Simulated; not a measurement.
One group Y is varied and pulled off as a radical: Y-Sb(OH)2. Gas-phase values, no solvent. Each species was relaxed from one start; no search for lower structures was made at this level. In the def2 sets, heavy atoms carry core potentials. Strings in code marks are SMILES.

Level of theory: CAM-B3LYP-D3(BJ)/def2-TZVP // B3LYP-D3(BJ)/def2-SVP run with an electronic-structure code. All candidates: neutral, multiplicity 1.

```
Property         Result
-------------  --------
HOMO           -9.22 eV
LUMO           -0.18 eV
HOMO–LUMO gap   9.04 eV
```

**Question.** Identify which member has these values.
(A) `[OH][Sb]([OH])[C](F)(F)F` (H–O–Sb–O torsion 53°, O–Sb–O–H torsion 98°)
(B) `C=[CH][Sb]([OH])[OH]`
(C) `C=CC[CH2][Sb]([OH])[OH]`
(D) `[OH][Sb]([OH])[CH2]C(F)(F)F`

**Answer.** D, `[OH][Sb]([OH])[CH2]C(F)(F)F`. The others give `C=CC[CH2][Sb]([OH])[OH]`: -8.35 eV, 0.04 eV, 8.38 eV; `C=[CH][Sb]([OH])[OH]`: -8.76 eV, -0.09 eV, 8.66 eV; `[OH][Sb]([OH])[C](F)(F)F` (H–O–Sb–O torsion 53°, O–Sb–O–H torsion 98°): -9.56 eV, -0.66 eV, 8.90 eV
